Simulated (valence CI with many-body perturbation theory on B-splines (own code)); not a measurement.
**E1 transitions of Es LXXXV**

Calculated by relativistic CI+MBPT: five valence electrons over a frozen Dirac-Fock core [Ne], radial functions for each j: 11 s, 11 p, 10 d, 8 f, 5 g, 2 h, with the one-electron correlation potential Σ1, the two-electron term Σ2, the three-electron term Σ3, Breit, model QED; selected CI, second order for the rest, scaled by the run's own slope (own B-spline code, finite nucleus).

The last digits are not significant, and no measured levels were compared; by estimate large intervals hold to a few tenths of a per cent, small ones and those within an open d or f shell to about a per cent. Among the levels kept, up to 3500 cm⁻¹ of a level comes from second order outside the variational space, and about a tenth of that is noise between levels of different J, which matters for small intervals.

Lines 51 to 100 of 596 in falling wavelength, among levels below 4184.8 eV, chosen from the strongest by gf and those to the six lowest levels. Wavelengths and rates use the calculated energies. Electric multipoles are in the length gauge, E1 and E2 with the static RPA response of the core. Weak lines are less certain than strong ones. Lines between different terms over intervals too small for the method are left out, as are lines whose strength nearly cancels. The highest levels of a list are the least certain.

Levels are named by their leading jj configuration (3d3/2^4 stands for four electrons in 3d with j = 3/2), which in mixed levels can hold well under half, so a name can repeat and another be missing. Letters in brackets count levels of one name in rising energy.

| λ vac (nm) | Upper | Lower | A (s⁻¹) | S (a.u.) with core polarisation | S without |
| --- | --- | --- | --- | --- | --- |
| 3.924 | (3s 3p1/2^2 3d5/2^2) J=7/2 | (3s^2 3p1/2 3d5/2^2) J=7/2 | 3.64e+10 | 8.68e-03 | 8.79e-03 |
| 3.922 | (3s 3p1/2 3p3/2^2 3d5/2) J=9/2 [c] | (3s^2 3p3/2^2 3d5/2) J=9/2 | 5.99e+10 | 1.78e-02 | 1.80e-02 |
| 3.921 | (3s 3p1/2 3p3/2 3d3/2^2) J=5/2 [a] | (3s 3p1/2 3p3/2^2 3d3/2) J=7/2 [a] | 4.16e+10 | 7.42e-03 | 7.51e-03 |
| 3.914 | (3s^2 3p1/2 3p3/2 3d3/2) J=3/2 [a] | (3s^2 3p1/2 3p3/2^2) J=3/2 | 3.72e+10 | 4.40e-03 | 4.45e-03 |
| 3.899 | (3s 3p1/2 3p3/2^2 3d5/2) J=7/2 [c] | (3s^2 3p3/2^2 3d5/2) J=9/2 | 6.59e+10 | 1.54e-02 | 1.56e-02 |
| 3.899 | (3p1/2^2 3p3/2^2 3d3/2) J=5/2 | (3s 3p1/2 3p3/2^2 3d3/2) J=7/2 [b] | 6.35e+10 | 1.11e-02 | 1.13e-02 |
| 3.894 | (3s 3p1/2 3p3/2^2 3d3/2) J=3/2 [b] | (3s 3p1/2 3p3/2^3) J=5/2 | 1.08e+11 | 1.26e-02 | 1.28e-02 |
| 3.877 | (3s 3p1/2^2 3d3/2 3d5/2) J=5/2 [b] | (3s^2 3p1/2 3d3/2 3d5/2) J=7/2 [a] | 4.37e+10 | 7.54e-03 | 7.63e-03 |
| 3.841 | (3s 3p1/2^2 3d3/2 3d5/2) J=3/2 [b] | (3s^2 3p1/2 3d3/2 3d5/2) J=5/2 [b] | 6.96e+10 | 7.78e-03 | 7.87e-03 |
| 3.837 | (3s 3p1/2^2 3p3/2 3d5/2) J=7/2 [b] | (3s^2 3p1/2 3p3/2 3d5/2) J=9/2 | 8.42e+10 | 1.88e-02 | 1.90e-02 |
| 3.830 | (3s 3p1/2^2 3d3/2^2) J=5/2 | (3s 3p1/2^2 3p3/2 3d3/2) J=3/2 [b] | 4.75e+10 | 7.90e-03 | 7.99e-03 |
| 3.825 | (3s^2 3p1/2 3p3/2 3d3/2) J=3/2 [b] | (3s^2 3p1/2 3p3/2^2) J=5/2 | 7.22e+10 | 7.98e-03 | 8.07e-03 |
| 3.825 | (3s 3p1/2 3p3/2^2 3d3/2) J=5/2 [e] | (3s^2 3p3/2^2 3d3/2) J=7/2 | 8.31e+10 | 1.38e-02 | 1.39e-02 |
| 3.825 | (3s 3p1/2 3p3/2^2 3d5/2) J=5/2 [c] | (3s^2 3p3/2^2 3d5/2) J=7/2 | 5.59e+10 | 9.26e-03 | 9.37e-03 |
| 3.798 | (3s 3p1/2 3p3/2 3d3/2^2) J=5/2 [e] | (3s^2 3p3/2 3d3/2^2) J=7/2 | 7.31e+10 | 1.19e-02 | 1.20e-02 |
| 3.763 | (3s^2 3p1/2 3p3/2 3d3/2) J=5/2 [a] | (3s^2 3p1/2 3p3/2^2) J=3/2 | 1.20e+09 | 1.90e-04 | 1.92e-04 |
| 3.751 | (3s^2 3p1/2 3p3/2 3d3/2) J=7/2 | (3s^2 3p1/2 3p3/2^2) J=5/2 | 5.51e+09 | 1.15e-03 | 1.16e-03 |
| 3.735 | (3p1/2^2 3p3/2^2 3d3/2) J=7/2 | (3s 3p1/2 3p3/2^2 3d3/2) J=9/2 | 1.61e+11 | 3.30e-02 | 3.34e-02 |
| 3.730 | (3p1/2^2 3p3/2^2 3d3/2) J=1/2 | (3s 3p1/2 3p3/2^2 3d3/2) J=3/2 [b] | 1.54e+11 | 7.88e-03 | 7.97e-03 |
| 3.694 | (3s 3p1/2^2 3p3/2 3d3/2) J=1/2 [b] | (3s^2 3p1/2 3p3/2 3d3/2) J=3/2 [b] | 1.32e+11 | 6.58e-03 | 6.66e-03 |
| 3.693 | (3s^2 3p1/2^2 3d3/2) J=3/2 | (3s^2 3p1/2^2 3p3/2) J=3/2 | 2.60e+10 | 2.59e-03 | 2.61e-03 |
| 3.682 | (3s^2 3p1/2 3p3/2 3d3/2) J=1/2 [a] | (3s^2 3p1/2 3p3/2^2) J=3/2 | 1.35e+10 | 6.63e-04 | 6.69e-04 |
| 3.653 | (3s^2 3p1/2 3p3/2 3d3/2) J=3/2 [b] | (3s^2 3p1/2 3p3/2^2) J=3/2 | 2.44e+08 | 2.35e-05 | 2.40e-05 |
| 3.644 | (3s 3p1/2^2 3p3/2 3d5/2) J=7/2 [b] | (3s^2 3p1/2 3p3/2 3d5/2) J=7/2 [a] | 3.87e+10 | 7.40e-03 | 7.49e-03 |
| 3.447 | (3s^2 3p1/2 3d3/2 3d5/2) J=9/2 | (3s^2 3p1/2 3p3/2 3d5/2) J=9/2 | 3.10e+10 | 6.28e-03 | 6.34e-03 |
| 3.431 | (3p1/2^2 3p3/2^2 3d3/2) J=5/2 | (3s 3p1/2 3p3/2^2 3d3/2) J=7/2 [a] | 7.28e+10 | 8.71e-03 | 8.82e-03 |
| 3.289 | (3s^2 3p1/2 3p3/2 3d3/2) J=1/2 [b] | (3s^2 3p1/2 3p3/2^2) J=1/2 | 7.06e+09 | 2.48e-04 | 2.52e-04 |
| 3.274 | (3s^2 3p1/2 3p3/2 3d3/2) J=5/2 [b] | (3s^2 3p1/2 3p3/2^2) J=5/2 | 7.43e+09 | 7.72e-04 | 7.81e-04 |
| 3.234 | (3s^2 3p1/2 3p3/2 3d3/2) J=3/2 [c] | (3s^2 3p1/2 3p3/2^2) J=1/2 | 3.30e+09 | 2.20e-04 | 2.23e-04 |
| 3.147 | (3s^2 3p1/2 3p3/2 3d3/2) J=5/2 [b] | (3s^2 3p1/2 3p3/2^2) J=3/2 | 1.56e+09 | 1.44e-04 | 1.45e-04 |
| 3.050 | (3s^2 3p1/2 3p3/2 3d3/2) J=3/2 [c] | (3s^2 3p1/2 3p3/2^2) J=5/2 | 1.48e+10 | 8.28e-04 | 8.41e-04 |
| 2.985 | (3s^2 3p1/2 3p3/2 3d3/2) J=1/2 [b] | (3s^2 3p1/2 3p3/2^2) J=3/2 | 1.80e+10 | 4.74e-04 | 4.78e-04 |
| 2.940 | (3s^2 3p1/2 3p3/2 3d3/2) J=3/2 [c] | (3s^2 3p1/2 3p3/2^2) J=3/2 | 1.77e+09 | 8.85e-05 | 9.02e-05 |
| 2.161 | (3s 3p1/2^2 3d5/2^2) J=7/2 | (3s^2 3p1/2 3d3/2 3d5/2) J=5/2 [c] | 2.54e+11 | 1.01e-02 | 1.02e-02 |
| 1.995 | (3s 3p1/2^2 3d5/2^2) J=9/2 | (3s^2 3p1/2 3d3/2 3d5/2) J=7/2 [a] | 9.21e+10 | 3.61e-03 | 3.64e-03 |
| 1.992 | (3s^2 3p1/2 3p3/2 3d5/2) J=3/2 [a] | (3s^2 3p1/2 3p3/2^2) J=1/2 | 8.87e+09 | 1.38e-04 | 1.40e-04 |
| 1.983 | (3s^2 3p1/2 3p3/2 3d5/2) J=7/2 [a] | (3s^2 3p1/2 3p3/2^2) J=5/2 | 4.54e+09 | 1.40e-04 | 1.41e-04 |
| 1.973 | (3s 3p1/2^2 3d3/2 3d5/2) J=7/2 [b] | (3s 3p1/2^2 3p3/2 3d3/2) J=5/2 [b] | 5.88e+11 | 1.78e-02 | 1.80e-02 |
| 1.943 | (3s 3p1/2^2 3d5/2^2) J=5/2 | (3s 3p1/2^2 3p3/2 3d5/2) J=3/2 [b] | 3.74e+11 | 8.14e-03 | 8.21e-03 |
| 1.938 | (3s^2 3p3/2^2 3d5/2) J=1/2 | (3s^2 3p3/2^3) J=3/2 | 6.15e+11 | 4.42e-03 | 4.45e-03 |
| 1.937 | (3s 3p1/2^2 3d5/2^2) J=9/2 | (3s 3p1/2^2 3p3/2 3d5/2) J=7/2 [b] | 2.99e+11 | 1.07e-02 | 1.08e-02 |
| 1.934 | (3s^2 3p1/2 3d5/2^2) J=3/2 | (3s^2 3p1/2 3p3/2 3d5/2) J=1/2 | 6.69e+11 | 9.55e-03 | 9.64e-03 |
| 1.927 | (3s 3p1/2^2 3d5/2^2) J=7/2 | (3s^2 3p1/2 3d3/2 3d5/2) J=5/2 [b] | 6.18e+11 | 1.75e-02 | 1.76e-02 |
| 1.921 | (3s^2 3p1/2 3p3/2 3d5/2) J=3/2 [a] | (3s^2 3p1/2 3p3/2^2) J=5/2 | 1.04e+11 | 1.45e-03 | 1.46e-03 |
| 1.916 | (3s 3p1/2 3p3/2^2 3d5/2) J=7/2 [b] | (3s 3p1/2 3p3/2^3) J=5/2 | 1.39e+11 | 3.85e-03 | 3.88e-03 |
| 1.915 | (3s^2 3p1/2 3d5/2^2) J=9/2 | (3s^2 3p1/2 3p3/2 3d5/2) J=7/2 [b] | 1.89e+12 | 6.55e-02 | 6.60e-02 |
| 1.914 | (3s^2 3p1/2 3d5/2^2) J=7/2 | (3s^2 3p1/2 3p3/2 3d5/2) J=5/2 [b] | 2.01e+12 | 5.57e-02 | 5.62e-02 |
| 1.914 | (3s^2 3p1/2 3d5/2^2) J=5/2 | (3s^2 3p1/2 3p3/2 3d5/2) J=3/2 [b] | 7.53e+11 | 1.56e-02 | 1.58e-02 |
| 1.913 | (3s 3p1/2 3p3/2^2 3d5/2) J=1/2 [a] | (3s 3p1/2 3p3/2^3) J=3/2 [a] | 5.36e+11 | 3.71e-03 | 3.74e-03 |
| 1.912 | (3s^2 3p3/2 3d3/2 3d5/2) J=3/2 [a] | (3s^2 3p3/2^2 3d3/2) J=1/2 | 3.93e+11 | 5.41e-03 | 5.46e-03 |

Time and hardware: the calculation behind this took 2.5 min on one thread of Arm Neoverse V1. The host was shared, so the time is rough.
